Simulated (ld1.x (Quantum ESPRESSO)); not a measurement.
**LDA (PZ) RRKJ dataset for Fm, scalar-relativistic all-electron reference.**

Input for ld1.x (Quantum ESPRESSO) 7.5:

```
&input
   title='Fm', zed=100., rel=1, dft='PZ', iswitch=3,
   config='[Rn] 5f12 6d0 7s1 7p1',
   nld=4, rlderiv=3.60, eminld=-3.0, emaxld=5.0, deld=0.02
 /
 &inputp
   pseudotype=2, tm=.false., lloc=-1, rcloc=1.80,
   nlcc=.true., rcore=0.90,
   file_pseudopw='Fm.UPF', file_wfcaegen='ae.wfc', file_wfcncgen='nc.wfc', file_beta='beta', file_chi='chi'
 /
4
7S  1  0   1.00   0.00  2.20  2.20  0.0
7P  2  1   1.00   0.00  3.30  3.30  0.0
6D  3  2   0.00   0.00  2.60  2.60  0.0
5F  4  3  12.00   0.00  1.40  1.40  0.0
 &test
   configts(1)='5f12 6d0 7s1 7p1'
 /
```

Command:

```bash
ld1.x < Fm.in > Fm.out
```

The program printed (shortened: banner, matrices, multipoles, cross overlaps and the repeated all-electron block are left out):

```
[... start of the log left out ...]
     s(6S/6S) =  1.000000  <r> =   1.2498  <r2> =    1.7478  r(max) =   1.1415
     s(5D/5D) =  1.000000  <r> =   0.7433  <r2> =    0.6276  r(max) =   0.6753
     s(4F/4F) =  1.000000  <r> =   0.3048  <r2> =    0.1078  r(max) =   0.2484
     s(6P/6P) =  1.000000  <r> =   1.6074  <r2> =    2.9237  r(max) =   1.3942
     s(5F/5F) =  1.000000  <r> =   1.1209  <r2> =    1.5765  r(max) =   0.8248
     s(6D/6D) =  1.000000  <r> =   3.4551  <r2> =   14.9496  r(max) =   2.2987
     s(7S/7S) =  1.000000  <r> =   3.6613  <r2> =   15.2439  r(max) =   3.0643
     s(7P/7P) =  1.000000  <r> =   5.7869  <r2> =   38.4145  r(max) =   4.7461

     ------------------------ End of All-electron run ------------------------

     --------------------- Generating NC pseudopotential ---------------------

      Generating local potential from pseudized AE potential:
      Matching radius rcloc =   1.8000

      Local pseudo, rcloc= 1.813 Estimated cut-off energy=     7.63 Ry

      Computing core charge for nlcc:

       r > 0.90 : true rho core
       r < 0.90 : rho core = a sin(br)/r    a=  37.09  b=   2.81

      Integrated core pseudo-charge :  22.91
     Message from routine compute phi:
     negative determinant

      ld=   0.885395 f2ae -0.655534 faenor  0.096314
           0        1298        1297   98.971290587439270

 %%%%%%%%%%%%%%%%%%%%%%%%%%%%%%%%%%%%%%%%%%%%%%%%%%%%%%%%%%%%%%%%%%%%%%%%%%%%%%
     Error in routine compute_chi (1):
     n is too large
 %%%%%%%%%%%%%%%%%%%%%%%%%%%%%%%%%%%%%%%%%%%%%%%%%%%%%%%%%%%%%%%%%%%%%%%%%%%%%%

     stopping ...
```

The run stopped because the Bessel-function wave could not be built (negative determinant in compute_phi), and the routine for χ then failed on it.

The run took about 0.17 s on one core of a shared server CPU.
